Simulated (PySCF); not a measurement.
## Electron correlation in Bk⁸²⁺ (berkelium, charge +82)

[Ne] 3s2 3p3, high-spin 4S determinant. Calculation: PySCF 2.14, in an even-tempered Gaussian basis (16 s from 31 bohr⁻², ratio 2.5; 13 p from 40 bohr⁻², ratio 2.5; 4 d from 150 bohr⁻², ratio 2.7; 4 f from 230 bohr⁻², ratio 2.7); scalar relativity by spin-free X2C-1e. Frozen: 1s2; 13 electrons correlated; the 18 highest virtual orbitals of each spin left out.

MP2 pair energies summed by pair of shells (mhartree):

```json
{"pair": "2p-2p", "energy": "-220.69", "share (%)": "36.5"}
{"pair": "3s-3p", "energy": "-98.09", "share (%)": "16.2"}
{"pair": "2p-3p", "energy": "-80.59", "share (%)": "13.3"}
{"pair": "2s-2p", "energy": "-70.22", "share (%)": "11.6"}
{"pair": "2p-3s", "energy": "-53.56", "share (%)": "8.9"}
{"pair": "3p-3p", "energy": "-31.54", "share (%)": "5.2"}
{"pair": "2s-2s", "energy": "-13.94", "share (%)": "2.3"}
{"pair": "2s-3p", "energy": "-13.73", "share (%)": "2.3"}
{"pair": "3s-3s", "energy": "-12.55", "share (%)": "2.1"}
{"pair": "2s-3s", "energy": "-9.73", "share (%)": "1.6"}
```

Total MP2 correlation energy: -604.64 mhartree.

At this charge the one-electron X2C treatment keeps the bare 1/r₁₂, with no two-electron picture change or Breit term. The effect here is smaller than on the frozen 1s shell; and a scalar Hamiltonian misses the large spin-orbit splitting of the p shells, which matters for ns² → np² pairs.

Spin-orbit coupling is strong in this species, so the high-spin LS determinant is a model state.
